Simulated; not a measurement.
Reactions of CH$_{5}$ClOSi (`OC[SiH2]Cl`).

Isolated molecules relaxed with PBE0-D4/def2-TZVP; ΔE leaves out vibrations. CCSD(T)/CBS adds triple-zeta CCSD(T) − MP2 to the extrapolated MP2 energy (def2 sets, frozen cores). This one scheme is used for every species, atoms too. Open shells (•) are unrestricted, without spin–orbit coupling. Spin–orbit coupling would lower the free atoms: a little for C, Cl, O, Si. For Se outer-core shells are correlated without core-valence functions, so the limit isn't a true one: a few kJ/mol of doubt a bond, and 10 to 20 or more in all where bonds break to atoms. Scalar relativity is left out up to krypton. Each species was taken in one conformer, which may not be the lowest.

| reaction | HF/CBS(def2) (kcal/mol) |
| --- | --- |
| `OC[SiH2]Cl` + `CN[SiH2]Cl` → `CN([SiH2]Cl)[SiH2]Cl` + CH₃OH | -19.1 |
| `OC[SiH2]Cl` + `O[SiH3]` → `OCO[SiH3]` + `[SiH3]Cl` | 5.1 |
| `OC[SiH2]Cl` + `N[SiH2]N` → `N[SiH2]N[SiH2]Cl` + CH₃OH | -23.0 |
| `OC[SiH2]Cl` + HCl → `ClC[SiH2]Cl` + H₂O | -8.2 |
| `OC[SiH2]Cl` + `O[SiH](O)F` → `O[SiH](F)O[SiH2]Cl` + CH₃OH | -37.3 |
| `OC[SiH2]Cl` → C• + Cl• + 5 H• + O• + Si• | 536.4 |
| `OC[SiH2]Cl` + `CN[SiH2]F` → `CN([SiH2]F)[SiH2]Cl` + CH₃OH | -19.3 |
| `OC[SiH2]Cl` → CH₃OH + `[SiH]Cl` | 39.8 |
| `OC[SiH2]Cl` + H₂Se → `OC[SiH2][SeH]` + HCl | 11.0 |
| `OC[SiH2]Cl` + `O[SiH3]` → `OC[SiH2][SiH2]O` + HCl | 30.5 |

**Question.** Give the CCSD(T)/CBS values in the same order. (Best estimate.)

**Answer.** The calculation gave: -18.9, 10.6, -20.5, -10.2, -31.7, 737.4, -18.7, 44.2, 8.8, 26.1 kcal/mol.

Largest T1 diagnostic: 0.013, for `[SiH]Cl`.

Wall-clock times of runs on species here (2 to 13 atoms): PBE0-D4/def2-TZVP relaxation (20 runs), 0.65 s to 3 min each on 2 to 4 threads, plus one NVIDIA H100 GPU for 2 of the runs; PBE0-D4/def2-TZVP vibrational analysis (17 runs), 0.8 s to 4.2 min each on 2 to 4 threads. They ran on various AMD EPYC, Arm Neoverse and Intel Xeon processors (where recorded). Some hosts and some GPUs were shared with other jobs. The program was a development build.
